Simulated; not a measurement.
Ligand exchange: SiH3(SiH3) + C2H9AlN2 → SiH2(NH2)(SiH3) + C2H8AlN

Species: SiH3(SiH3) (disilane), singlet; C2H9AlN2 `C[N](C)[AlH][NH2]`, singlet; SiH2(NH2)(SiH3), singlet; C2H8AlN `C[N](C)[AlH2]`, singlet. The partners trade H for NH2: Si–H and Al–NH2 bonds give way to Si–NH2 and Al–H.

Shapes, held fixed at every level: PBE0-D4/def2-TZVP. Flexible molecules stand in one conformer, not always the lowest. Programs: an electronic-structure code. Electronic energies: no zero-point or thermal term.

```csv
level,kind,ΔE (kJ/mol),less CCSD(T)/CBS estimate,core time (sum over the molecules)
HF/def2-TZVPP,Hartree–Fock,+47.6,-3.0,–
SPW92/def2-TZVPP,LDA,+47.7,-2.9,19 s
r2SCAN-D4/def2-TZVPP,meta-GGA,+52.3,+1.7,72 s
B3LYP-D4/def2-TZVPP,global hybrid,+49.5,-1.1,70 s
PBE0-D4/def2-TZVPP,global hybrid,+48.4,-2.2,46 s
wB97M-V/def2-TZVPP,range-separated hybrid,+48.6,-2.0,2.3 min
CCSD(T)/def2-SVP,coupled cluster or CI,+54.5,+3.9,59 s
CCSD(T)/CBS estimate,coupled cluster or CI,+50.6,0.0,24 min
```

The highest level, CCSD(T)/CBS estimate, gives ΔE = +50.6 kJ/mol; the levels span +47.6 to +54.5. The column of differences is taken from that level and isn't an error. No measured value is set beside it here. The CBS estimate extrapolates MP2 from def2-TZVPP and def2-QZVPP and adds CCSD(T) − MP2 in the triple-zeta set, cores frozen. Core time is wall time times threads, on shared x86 and Arm servers, and rough.

Cost: 31 of the runs behind this (inputs of 8 to 14 atoms) needed 0.6 s to 5.2 min of wall time each (median 6 s), on 2 to 4 threads of Intel Xeon Platinum 8581C (where recorded), plus one NVIDIA H100 GPU for 2 of the runs. Some hosts and some GPUs were shared with other jobs. The program was a development build.
